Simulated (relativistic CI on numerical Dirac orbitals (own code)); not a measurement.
Fm⁶²⁺: q coefficients and field-shift factors

Computed by Dirac-Coulomb-Breit CI, KLI orbitals optimised for each configuration, derivatives by finite differences, unscaled Slater integrals, QED left out (own radial code, finite nucleus).

Configuration list (outside the closed core [Ar] 3d10): 4s2.4p6.4d2, 4s2.4p6.4d.4f, 4s2.4p5.4d3, 4s.4p6.4d2.4f, 4s2.4p6.4f.5s, 4s2.4p6.4f2, 4s.4p6.4f3, 4p6.4d4, 4p5.4d5. Double excitations out of closed p, d and f shells are left out; levels of such configurations are missing from the list, as are those of other unlisted configurations, and high levels can miss mixing partners.

With x = (α/α₀)² − 1 an excitation energy changes as ω = ω₀ + qx; K = 2q/ω₀ is the relative enhancement. Terms are leading LS components, so labels can repeat. The field-shift factor is F = δν/δ⟨r²⟩ for the transition from the lowest level.

Lowest level 4s2.4p6.4d2 3F_2.

```csv
Level,ω₀ (cm⁻¹),q (cm⁻¹),F (GHz/fm²)
4s2.4p6.4d2 3P_0,111912,9096,2.28
4s2.4p6.4d2 3F_3,720271,768900,94
4s2.4p6.4d2 3P_2,769705,769000,95.6
4s2.4p6.4d2 3P_1,789966,772400,96.4
4s2.4p6.4d2 1G_4,792407,769800,96.3
4s2.4p6.4d2 3F_4,1480657,1.537e+06,189
4s2.4p6.4d2 1D_2,1520350,1.541e+06,191
4s2.4p6.4d2 1S_0,1629205,1.54e+06,191
4s2.4p5.4d3 3D°_2,2081194,183500,108
4s2.4p5.4d3 5D°_1,2117423,198800,114
4s2.4p5.4d3 3P°_0,2126886,182400,116
4s2.4p5.4d3 3F°_3,2141967,181200,107
4s2.4p5.4d3 5F°_3,2743850,945200,199
```

At this charge energies of transitions that change n are usually good to better than 1 %, and those within a shell (Δn = 0) to a few per cent.

Which transition from the lowest level has the largest |K|?

4s2.4p6.4d2 3F_3 at 720271 cm⁻¹, K = 2.14.
